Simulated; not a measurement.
Reactions of ClH$_{3}$OSiSn, SMILES `[SiH3][O][Sn][Cl]`.

Gas-phase electronic energies from the program, PBE0-D4/def2-TZVP geometries. CBS: MP2 limit from def2 TZ/QZ plus the TZ coupled-cluster correction, frozen cores. This one scheme is used for every species. def2 core potentials past Kr. For Cd, Sn outer-core shells are correlated without core-valence functions, which leaves a few kJ/mol of doubt a bond. Each species was taken in one conformer, which may not be the lowest.

(1) Order these by ΔE at CCSD(T)/CBS, lowest first. (Best estimate.)
A. `[SiH3][O][Sn][Cl]` + `[NH2][SnH2][OH]` → `[OH][SnH2][NH][SiH3]` + `[OH][Sn][Cl]`
B. `[SiH3][O][Sn][Cl]` + `FC1BO1` → `FC1([SiH3])BO1` + `[OH][Sn][Cl]`
C. `[SiH3][O][Sn][Cl]` + `BNC` → `BN(C)[SiH3]` + `[OH][Sn][Cl]`
D. `[SiH3][O][Sn][Cl]` + H–F → `[F][Sn][Cl]` + `O[SiH3]`
E. `[SiH3][O][Sn][Cl]` + `CNC` → `C[N](C)[Sn][Cl]` + `O[SiH3]`
F. `[SiH3][O][Sn][Cl]` + `[OH][Cd][O][SiH3]` → `[SiH3][O][Cd][O][SiH3]` + `[OH][Sn][Cl]`

Largest T1 diagnostic: 0.017, for `C[N](C)[Sn][Cl]`.

## Answers

(1) D (-0.08 eV), F (+0.08 eV), E (+0.35 eV), A (+0.49 eV), C (+0.80 eV), B (+1.31 eV).

Wall times of runs on species here: PBE0-D4/def2-TZVP vibrational analysis (14 runs), 1.2 s to 3.8 min each. They ran on 2 to 4 threads of various AMD EPYC and Arm Neoverse processors (where recorded), plus one NVIDIA H100 GPU for one of the runs. Some shared hosts and GPUs; development build.
